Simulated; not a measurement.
Values are calculated unless marked as measured or tabulated.
All-electron atom: Au2+ in [Kr] 4d10 4f14 5s2 5p5.75 5d9 6s0.25 (fractional occupations, a model configuration).

Level of theory: scalar-relativistic Kohn-Sham, SCAN, spin-unpolarised, spherical densities, finite nucleus; meta-GGA in the generalised Kohn-Sham scheme; Fermi nuclear charge, rms radius 5.4371 fm (a radial shooting solver on a logarithmic mesh with Libxc functionals).

Energy parts (hartree):
| part | energy |
|---|---|
| total | -19008.8069 |
| kinetic | 21258.1337 |
| electron-nucleus | -47225.3858 |
| Hartree | 7321.3849 |
| exchange-correlation | -362.9397 |

Orbitals (lengths in bohr, moments of r in powers of bohr; r(max) is where P^2 peaks):
orbital  occ.  eigenvalue (hartree)   r(max)
1s          2             -2971.702  0.01042
2s          2             -526.0933  0.06012
2p          6             -454.8687  0.04981
3s          2             -125.2984   0.1694
3p          6             -104.5191   0.1688
3d         10             -82.25816   0.1378
4s          2             -28.10221   0.3828
4p          6             -21.25771   0.4027
4d         10             -13.00370   0.4104
4f         14              -3.87755   0.3760
5s          2              -4.90932   0.8461
5p       5.75              -3.09259   0.9531
5d          9              -1.04658    1.187
6s       0.25              -0.84565    2.100

The highest occupied level is 6s at -23.011 eV. The electron density at the nucleus is 2.301e+06 e/bohr^3 (large components only).

Empty levels of this run are not shown, since the potential may be unsettled where no density lies.

Run time: the calculation behind this took 0.17 s (wall time) on one thread (processor not recorded).
